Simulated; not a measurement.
Reactions of C3H11BN2O, SMILES `CC(C)OB(N)N`.

Program: an electronic-structure code. Geometries: PBE0-D4/def2-TZVP. ΔE: electronic, gas phase. CCSD(T)/CBS adds triple-zeta CCSD(T) − MP2 to the extrapolated MP2 energy (def2 sets, frozen cores). This one scheme is used for every species, atoms too. No spin–orbit coupling; open shells (•) take unrestricted orbitals. Spin–orbit coupling would lower the free atoms: a little for B, C, O. Elements past krypton have def2 core potentials. Bonds to Cd are less sure, by a few kJ/mol each and by 10 to 20 or more in all where they break to atoms, as the def2 sets lack core-valence functions. Each species was taken in one conformer, which may not be the lowest.

| reaction | CCSD(T)/CBS(def2) (kcal/mol) |
| --- | --- |
| `CC(C)OB(N)N` + `[OH][Cd][OH]` → `CC(C)[O][Cd][OH]` + `NB(N)O` | ? |
| `CC(C)OB(N)N` + CH₃NH₂ → `CNC(C)C` + `NB(N)O` | -3.5 |
| `CC(C)OB(N)N` → `NB(N)O` + `C=CC` | 16.5 |
| `CC(C)OB(N)N` → `NBN` + `CC(C)=O` | 40.4 |
| `CC(C)OB(N)N` → B• + 3 C• + 11 H• + 2 N• + O• | ? |
| `CC(C)OB(N)N` + `SBCl` → `NBN` + `CC(C)OB(S)Cl` | -6.8 |
| `CC(C)OB(N)N` → `N[B]N`• + `CC(C)[O]`• | 137.8 |
| `CC(C)OB(N)N` + H–F → `CC(C)OB(N)F` + NH₃ | -14.9 |

Problem. Fill in the missing values. (Best estimate.)

Solution. Computed: `CC(C)OB(N)N` + `[OH][Cd][OH]` → `CC(C)[O][Cd][OH]` + `NB(N)O`: +1.2 kcal/mol; `CC(C)OB(N)N` → B• + 3 C• + 11 H• + 2 N• + O•: +1723.9 kcal/mol.

Largest T1 diagnostic: 0.017, for `[OH][Cd][OH]`.

Wall times of runs on species here (2 to 18 atoms): PBE0-D4/def2-TZVP relaxation (16 runs), 0.76 to 79 s each on 2 to 4 threads, plus one NVIDIA H100 GPU for 4 of the runs; PBE0-D4/def2-TZVP vibrational analysis (14 runs), 1.2 s to 3.5 min each on 2 to 4 threads, plus one NVIDIA H100 GPU for 2 of the runs. They ran on AMD EPYC 7R13 or AMD EPYC 9R45 (where recorded). Some hosts and some GPUs were shared, so the times are rough. The program was a development build.
